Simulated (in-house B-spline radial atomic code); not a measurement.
RPA and G0W0 for the thorium ion Th⁷⁺, [Xe] 4f14 5d10 6s2 6p3, highest spin, as one setting changes: the share of exact exchange in the PBE hybrid start. A dash marks a level of low quasi-particle weight. Computed with a B-spline radial code for spherical atoms: all electrons, scalar-relativistic (spin-free one-electron X2C), finite nucleus, each spin shell either full or empty, empty states to l = 9 with an (l + 1/2)⁻⁴ tail; G0W0 by contour deformation at full frequency.

Without the two-electron picture change, the correlation of inner shells comes somewhat too large for so heavy an element.

Spin-orbit coupling, left out, splits p levels strongly here.

```csv
share of exact exchange in the PBE hybrid start,mean-field level (eV),G0W0 level (eV),RPA correlation (Eh)
0,-93.99,6p up -100.97,-7.6645
0.1,-94.73,6p up -101.02,-7.618
0.2,?,?,?
0.3,-96.22,6p up -101.10,-7.5283
0.4,-96.96,6p up -101.12,-7.485
0.5,-97.70,6p up -101.14,-7.4426
0.6,-98.45,6p up -101.16,-7.401
0.7,-99.19,6p up -101.17,-7.3603
0.8,?,?,?
0.9,-100.67,6p up -101.19,-7.2811
1,-101.42,6p up -101.20,-7.2427
```

(1) What belongs in the row for 0.8?

(2) What belongs in the row for 0.2?

(3) At what share of exact exchange does G0W0 leave the highest level unchanged?

Results:

(1) mean-field level (eV): -99.93; G0W0 level (eV): 6p up -101.18; RPA correlation (Eh): -7.3203.

(2) mean-field level (eV): -95.48; G0W0 level (eV): 6p up -101.06; RPA correlation (Eh): -7.5727.

(3) Near 0.97, where the shift changes sign (-0.520 eV at 0.9, +0.214 eV at 1).

Run times: 6 timed runs behind this took 9 to 9.6 s of wall time each (median 9.6 s), on one thread of Intel Xeon Platinum 8259CL (Skylake/Cascade Lake). The hosts were shared with other jobs.
